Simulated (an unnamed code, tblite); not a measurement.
Forces on Nb(NMe)(NMe2)3 (C7H21N4Nb) at its PBE-D4/def2-SVP geometry. The state is a singlet with charge 0.

In the def2 sets Nb takes a core potential; there is no spin–orbit coupling. The xTB rows come from tblite. Single mean-field runs in def2-TZVP are fitted with def2-universal-jkfit.

GFN2-xTB (tblite), largest force 0.53 eV/Å:

```xyz
33
positions Å, forces eV/Å
Nb    0.000    0.079    0.263    0.000   -0.090   -0.301
N    -0.001    0.586    1.964    0.000    0.135    0.453
C    -0.001    0.992    3.326    0.000    0.087    0.292
H    -0.506    0.244    3.982    0.191    0.251   -0.371
H     1.035    1.125    3.720   -0.396   -0.089   -0.270
H    -0.531    1.963    3.470    0.204   -0.405   -0.175
N    -1.016    1.476   -0.785    0.117   -0.134    0.083
C    -1.822    2.567   -0.278   -0.251    0.372   -0.097
C    -0.893    1.493   -2.228    0.010    0.035   -0.273
H    -1.406    3.564   -0.568   -0.102   -0.426    0.061
H    -1.878    2.528    0.827    0.096   -0.097   -0.454
H    -2.867    2.529   -0.674    0.436   -0.050    0.099
H    -0.241    0.668   -2.592   -0.281    0.367    0.251
H    -1.881    1.378   -2.740    0.322    0.103    0.275
H    -0.439    2.444   -2.603   -0.227   -0.298    0.228
N    -0.911   -1.722    0.170    0.073    0.182   -0.011
C    -1.286   -2.595    1.262   -0.207   -0.389    0.131
C    -1.345   -2.220   -1.120   -0.102   -0.118   -0.227
H    -2.393   -2.746    1.316    0.420    0.101   -0.096
H    -0.953   -2.172    2.230   -0.080   -0.071   -0.462
H    -0.830   -3.611    1.157   -0.152    0.422   -0.042
H    -1.077   -1.517   -1.940   -0.101   -0.268    0.441
H    -0.881   -3.206   -1.372   -0.179    0.341    0.204
H    -2.454   -2.357   -1.169    0.418    0.018    0.133
N     1.927   -0.036   -0.333   -0.190   -0.013    0.047
C     3.109    0.431    0.361    0.458    0.028    0.006
C     2.238   -0.739   -1.561    0.093   -0.134   -0.222
H     3.800   -0.410    0.620   -0.318    0.271   -0.147
H     2.830    0.946    1.300   -0.015   -0.230   -0.414
H     3.698    1.150   -0.261   -0.284   -0.303    0.174
H     1.318   -1.119   -2.058    0.382    0.199    0.301
H     2.763   -0.086   -2.302   -0.144   -0.193    0.364
H     2.894   -1.628   -1.385   -0.191    0.394    0.020
```

PBE-D4/def2-TZVP (unnamed code), largest force 0.40 eV/Å:

```
Nb 0.000 -0.024 -0.082
N 0.000 0.018 0.062
C 0.000 0.115 0.386
H 0.134 0.188 -0.204
H -0.274 -0.044 -0.135
H 0.140 -0.266 -0.068
N 0.016 -0.026 0.037
C -0.191 0.259 0.102
C 0.016 0.028 -0.339
H -0.082 -0.258 0.057
H 0.030 -0.010 -0.306
H 0.263 -0.014 0.083
H -0.156 0.202 0.107
H 0.230 0.027 0.156
H -0.110 -0.230 0.124
N 0.023 0.038 0.018
C -0.094 -0.214 0.244
C -0.116 -0.137 -0.290
H 0.269 0.053 -0.036
H -0.082 -0.097 -0.280
H -0.100 0.257 0.002
H -0.063 -0.161 0.216
H -0.099 0.245 0.091
H 0.277 0.046 0.041
N -0.039 0.012 0.026
C 0.284 0.103 0.149
C 0.100 -0.164 -0.282
H -0.187 0.189 -0.076
H 0.052 -0.147 -0.265
H -0.163 -0.179 0.132
H 0.219 0.097 0.139
H -0.132 -0.137 0.205
H -0.167 0.229 -0.014
```

PBE0-D4/def2-TZVP (unnamed code), largest force 0.61 eV/Å:

```
Nb 0.000 0.152 0.510
N 0.000 -0.175 -0.584
C 0.000 0.128 0.431
H 0.252 0.356 -0.384
H -0.517 -0.083 -0.253
H 0.265 -0.501 -0.128
N 0.059 -0.043 0.021
C -0.170 0.231 0.059
C -0.005 0.055 -0.291
H -0.165 -0.509 0.125
H 0.048 -0.007 -0.559
H 0.518 -0.023 0.174
H -0.294 0.382 0.191
H 0.464 0.047 0.294
H -0.215 -0.462 0.232
N 0.011 0.073 -0.014
C -0.092 -0.204 0.189
C -0.115 -0.145 -0.231
H 0.536 0.107 -0.059
H -0.157 -0.187 -0.505
H -0.197 0.510 0.015
H -0.123 -0.309 0.398
H -0.198 0.488 0.163
H 0.548 0.092 0.066
N -0.070 -0.024 0.015
C 0.262 0.078 0.105
C 0.121 -0.136 -0.233
H -0.371 0.381 -0.141
H 0.109 -0.267 -0.481
H -0.321 -0.350 0.272
H 0.416 0.179 0.252
H -0.266 -0.282 0.392
H -0.334 0.447 -0.041
```

Wall times with 33 atoms in the input: PBE-D4/def2-TZVP single point in the unnamed code, 3.4 s on one NVIDIA H100 GPU, with 2 threads; PBE0-D4/def2-TZVP single point in the unnamed code, 3.7 s on one NVIDIA H100 GPU, with 2 threads. They ran on 2 threads of AMD EPYC 7R13, plus one NVIDIA H100 GPU. Each time covers all that its run computed. The hosts and some GPUs were shared, and the unnamed code was a development build.
